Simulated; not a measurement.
**Nudged elastic band run: C₂H₉BS**

Input:

```yaml
crystal:
  periodic: [false, false, false]
  atoms:
    - { symbol: B, position_ang: [0.04884, -0.116689, 0.016372] }
    - { symbol: H, position_ang: [0.070571, -0.582725, 1.127336] }
    - { symbol: C, position_ang: [1.404303, -0.09634, -0.805051] }
    - { symbol: H, position_ang: [1.542512, -1.109239, -1.218744] }
    - { symbol: H, position_ang: [1.396436, 0.58793, -1.662977] }
    - { symbol: H, position_ang: [2.298578, 0.10695, -0.203398] }
    - { symbol: C, position_ang: [-1.347012, -0.050388, -0.731528] }
    - { symbol: H, position_ang: [-1.548113, -1.061247, -1.123923] }
    - { symbol: H, position_ang: [-2.198278, 0.194658, -0.084587] }
    - { symbol: H, position_ang: [-1.359293, 0.624911, -1.59633] }
    - { symbol: S, position_ang: [0.118148, 2.307115, 0.942549] }
    - { symbol: H, position_ang: [1.158759, 2.125916, 1.781948] }
    - { symbol: H, position_ang: [-0.795252, 2.134249, 1.919932] }
basis:
  gaussian: { orbitals: "6-31G*" }
hamiltonian:
  xc: b3lyp
  dispersion: d4
neb:
  order_check: false
  images: 5
  f_tol: 0.03
  max_iterations: 60
  final_atoms:
    - { symbol: B, position_ang: [0.00063723, 0.86930483, -0.43087814] }
    - { symbol: H, position_ang: [-0.14319616, -1.07984599, 2.60210657] }
    - { symbol: C, position_ang: [1.36516005, 0.15286933, -0.75614005] }
    - { symbol: H, position_ang: [1.26870597, -0.93833368, -0.68033458] }
    - { symbol: H, position_ang: [1.62429459, 0.35890475, -1.80664587] }
    - { symbol: H, position_ang: [2.21641161, 0.4684761, -0.14329477] }
    - { symbol: C, position_ang: [-1.37116239, 0.30024291, -0.95906004] }
    - { symbol: H, position_ang: [-1.58995935, -0.63824899, -0.42814176] }
    - { symbol: H, position_ang: [-2.23318081, 0.96200269, -0.82579128] }
    - { symbol: H, position_ang: [-1.30133472, 0.03310382, -2.02197416] }
    - { symbol: S, position_ang: [-0.0825882, 2.3923657, 0.55208823] }
    - { symbol: H, position_ang: [1.2283069, 2.54614009, 0.84423926] }
    - { symbol: H, position_ang: [-0.19189571, -0.36188055, 2.41542561] }
  initial_path:
    images:
      - { positions_ang: [[0.04884, -0.116689, 0.016372], [0.070571, -0.582725, 1.127336], [1.404303, -0.09634, -0.805051], [1.542512, -1.109239, -1.218744], [1.396436, 0.58793, -1.662977], [2.298578, 0.10695, -0.203398], [-1.347012, -0.050388, -0.731528], [-1.548113, -1.061247, -1.123923], [-2.198278, 0.194658, -0.084587], [-1.359293, 0.624911, -1.59633], [0.118148, 2.307115, 0.942549], [1.158759, 2.125916, 1.781948], [-0.795252, 2.134249, 1.919932]] }
      - { positions_ang: [[0.03278043, -0.07874633, 0.00795715], [0.05164599, -0.4017618, 1.2617665], [1.39599763, -0.05917602, -0.81018824], [1.59714353, -1.08180729, -1.15200808], [1.3426566, 0.57414992, -1.70337982], [2.25057873, 0.25070813, -0.20977253], [-1.36191158, -0.02774497, -0.75327298], [-1.68238474, -1.01340143, -0.94434183], [-2.12963362, 0.42649721, -0.21145169], [-1.30594972, 0.44805065, -1.69329156], [0.11441976, 2.22336809, 0.87186259], [0.99598945, 2.10514994, 1.85862725], [-0.51113346, 1.6998149, 1.83909223]] }
      - { positions_ang: [[0.01672086, -0.04080365, -0.0004577], [0.03272097, -0.2207986, 1.396197], [1.38769226, -0.02201204, -0.81532547], [1.65177505, -1.05437557, -1.08527215], [1.28887721, 0.56036983, -1.74378264], [2.20257945, 0.39446625, -0.21614705], [-1.37681116, -0.00510194, -0.77501796], [-1.81665648, -0.96555587, -0.76476065], [-2.06098923, 0.65833642, -0.33831638], [-1.25260643, 0.2711903, -1.79025313], [0.11069152, 2.13962119, 0.80117618], [0.83321989, 2.08438388, 1.93530649], [-0.22701492, 1.26538081, 1.75825247]] }
      - { positions_ang: [[0.00066128, -0.00286098, -0.00887255], [0.01379596, -0.0398354, 1.53062749], [1.37938689, 0.01515194, -0.82046271], [1.70640658, -1.02694386, -1.01853623], [1.23509781, 0.54658975, -1.78418545], [2.15458018, 0.53822438, -0.22252158], [-1.39171074, 0.0175411, -0.79676294], [-1.95092821, -0.9177103, -0.58517948], [-1.99234485, 0.89017563, -0.46518108], [-1.19926315, 0.09432996, -1.88721469], [0.10696328, 2.05587428, 0.73048977], [0.67045034, 2.06361782, 2.01198574], [0.05710362, 0.83094671, 1.6774127]] }
      - { positions_ang: [[0.00065326, 0.28786096, -0.14954108], [-0.03853475, -0.3865056, 1.88778718], [1.37464461, 0.06105774, -0.79902182], [1.56050638, -0.99740713, -0.90580235], [1.36483007, 0.48402808, -1.79167226], [2.17519066, 0.51497495, -0.19611264], [-1.38486129, 0.11177504, -0.85086197], [-1.83060526, -0.82455653, -0.53283357], [-2.0726235, 0.91411798, -0.58538448], [-1.23328701, 0.07392124, -1.93213451], [0.04377945, 2.16803809, 0.67102259], [0.85640253, 2.22445857, 1.62273691], [-0.02589616, 0.43333762, 1.92341701]] }
      - { positions_ang: [[0.00064524, 0.57858289, -0.29020961], [-0.09086546, -0.73317579, 2.24494688], [1.36990233, 0.10696354, -0.77758093], [1.41460617, -0.96787041, -0.79306846], [1.49456233, 0.42146642, -1.79915906], [2.19580113, 0.49172552, -0.16970371], [-1.37801184, 0.20600897, -0.90496101], [-1.7102823, -0.73140276, -0.48048767], [-2.15290216, 0.93806033, -0.70558788], [-1.26731086, 0.05351253, -1.97705434], [-0.01940437, 2.28020189, 0.61155541], [1.04235471, 2.38529933, 1.23348808], [-0.10889594, 0.03572853, 2.16942131]] }
      - { positions_ang: [[0.00063723, 0.86930483, -0.43087814], [-0.14319616, -1.07984599, 2.60210657], [1.36516005, 0.15286933, -0.75614005], [1.26870597, -0.93833368, -0.68033458], [1.62429459, 0.35890475, -1.80664587], [2.21641161, 0.4684761, -0.14329477], [-1.37116239, 0.30024291, -0.95906004], [-1.58995935, -0.63824899, -0.42814176], [-2.23318081, 0.96200269, -0.82579128], [-1.30133472, 0.03310382, -2.02197416], [-0.0825882, 2.3923657, 0.55208823], [1.2283069, 2.54614009, 0.84423926], [-0.19189571, -0.36188055, 2.41542561]] }
```

Command:

```bash
$ dft run input.yaml --threads 2 --pin off --max-ram 3072MiB --backend cpu --events-out ev --progress --plain --runs-dir out
```

Output, in part (warnings, iteration lines, the closing report on the highest movable image, with atoms numbered from 0):

```
NEB end point (image 0): max|allowed force component| = 2.349e-2 eV/Å (the criterion of neb.relax_end_points is 1.000e-2)
NEB end point (image 6): max|allowed force component| = 1.788e-2 eV/Å (the criterion of neb.relax_end_points is 1.000e-2)
NEB iter   1: max|band force component| = 4.185e0 eV/Å  barrier→ = 3.3953 eV  barrier← = 4.1094 eV  Δτ_max = 0.1984 Å  (174 SCF iters)
NEB iter   2: max|band force component| = 2.595e0 eV/Å  barrier→ = 2.5956 eV  barrier← = 3.3096 eV  Δτ_max = 0.2000 Å  (134 SCF iters)
NEB iter   3: max|band force component| = 1.472e0 eV/Å  barrier→ = 1.6446 eV  barrier← = 2.3587 eV  Δτ_max = 0.2000 Å  (131 SCF iters)
NEB iter   4: max|band force component| = 2.653e0 eV/Å  barrier→ = 1.0273 eV  barrier← = 1.7413 eV  Δτ_max = 0.1005 Å  (133 SCF iters)
NEB iter   5: max|band force component| = 7.547e-1 eV/Å  barrier→ = 0.9000 eV  barrier← = 1.6141 eV  Δτ_max = 0.2000 Å  (134 SCF iters)
NEB iter   6: max|band force component| = 6.478e-1 eV/Å  barrier→ = 0.8154 eV  barrier← = 1.5295 eV  Δτ_max = 0.2000 Å  (130 SCF iters)
NEB iter   7: max|band force component| = 5.433e-1 eV/Å  barrier→ = 0.7053 eV  barrier← = 1.4194 eV  CI = image 3  Δτ_max = 0.1982 Å  (130 SCF iters)
NEB iter   8: max|band force component| = 5.734e-1 eV/Å  barrier→ = 0.7889 eV  barrier← = 1.5030 eV  CI = image 3  Δτ_max = 0.1240 Å  (126 SCF iters)
NEB iter   9: max|band force component| = 1.977e-1 eV/Å  barrier→ = 0.7543 eV  barrier← = 1.4683 eV  CI = image 3  Δτ_max = 0.1228 Å  (131 SCF iters)
NEB iter  10: max|band force component| = 2.103e-1 eV/Å  barrier→ = 0.7458 eV  barrier← = 1.4599 eV  CI = image 3  Δτ_max = 0.0618 Å  (129 SCF iters)
NEB iter  11: max|band force component| = 1.183e-1 eV/Å  barrier→ = 0.7413 eV  barrier← = 1.4554 eV  CI = image 3  Δτ_max = 0.0616 Å  (125 SCF iters)
NEB iter  12: max|band force component| = 6.764e-2 eV/Å  barrier→ = 0.7398 eV  barrier← = 1.4539 eV  CI = image 3  Δτ_max = 0.0241 Å  (120 SCF iters)
NEB iter  13: max|band force component| = 2.973e-2 eV/Å  barrier→ = 0.7397 eV  barrier← = 1.4537 eV  CI = image 3  Δτ_max = 0.0000 Å  (239 SCF iters)
Total energy: -13732.27455625 eV, -504.6517818722 hartree
Atom 0 at    -0.033124     0.268563     0.057614 Å, force     0.003679     0.000666     0.007280 eV/Å
Atom 1 at    -0.101107    -0.345837     1.199261 Å, force     0.000923    -0.000641     0.005799 eV/Å
Atom 2 at     1.396032     0.009148    -0.580835 Å, force     0.008311    -0.008567    -0.002934 eV/Å
Atom 3 at     1.478584    -1.036089    -0.908671 Å, force     0.000326     0.001126    -0.000072 eV/Å
Atom 4 at     1.543550     0.638684    -1.467340 Å, force    -0.002746     0.003887    -0.002955 eV/Å
Atom 5 at     2.233016     0.198966     0.102111 Å, force     0.003599     0.000494     0.000344 eV/Å
Atom 6 at    -1.406688     0.048567    -0.709505 Å, force    -0.017291     0.001259    -0.004454 eV/Å
Atom 7 at    -1.515382    -1.006042    -0.994932 Å, force     0.005738    -0.002023     0.000397 eV/Å
Atom 8 at    -2.295223     0.317850    -0.125589 Å, force     0.000649    -0.000162     0.005040 eV/Å
Atom 9 at    -1.430234     0.640498    -1.632653 Å, force     0.004778     0.006000    -0.006556 eV/Å
Atom 10 at    -0.128838     2.242533     0.863603 Å, force    -0.010631     0.016826    -0.008038 eV/Å
Atom 11 at     1.184579     2.376843     1.149456 Å, force     0.003080    -0.008415    -0.001358 eV/Å
Atom 12 at    -0.134967     0.711416     1.409078 Å, force    -0.000416    -0.010449     0.007508 eV/Å
Dipole moment:     0.183286    -0.113750     0.124310 e Å
```

The run converged. A vibrational analysis at the climbing image gives one clearly imaginary mode, 899i cm⁻¹: a first-order saddle point. The orbitals stay closed-shell, which can raise the energy where a bond breaks towards radicals; this wasn't checked here.

Final band (atoms are numbered from 1 in the order of the input):

```json
{"image": "0", "path coordinate (Å)": "0.00", "energy (eV)": "0.00", "B1–H2 (Å)": "1.20", "S11–H13 (Å)": "1.35", "B1–S11 (Å)": "2.60"}
{"image": "1", "path coordinate (Å)": "0.88", "energy (eV)": "0.01", "B1–H2 (Å)": "1.21", "S11–H13 (Å)": "1.35", "B1–S11 (Å)": "2.68"}
{"image": "2", "path coordinate (Å)": "1.76", "energy (eV)": "0.14", "B1–H2 (Å)": "1.21", "S11–H13 (Å)": "1.35", "B1–S11 (Å)": "2.77"}
{"image": "3", "path coordinate (Å)": "2.64", "energy (eV)": "0.74", "B1–H2 (Å)": "1.30", "S11–H13 (Å)": "1.63", "B1–S11 (Å)": "2.13"}
{"image": "4", "path coordinate (Å)": "3.71", "energy (eV)": "-0.35", "B1–H2 (Å)": "2.23", "S11–H13 (Å)": "2.47", "B1–S11 (Å)": "1.85"}
{"image": "5", "path coordinate (Å)": "4.78", "energy (eV)": "-0.69", "B1–H2 (Å)": "3.08", "S11–H13 (Å)": "3.11", "B1–S11 (Å)": "1.82"}
{"image": "6", "path coordinate (Å)": "5.84", "energy (eV)": "-0.71", "B1–H2 (Å)": "3.61", "S11–H13 (Å)": "3.33", "B1–S11 (Å)": "1.81"}
```

The run took 2.6 min on 2 threads of Arm Neoverse V1 (shared host), peak memory 0.17 GiB.
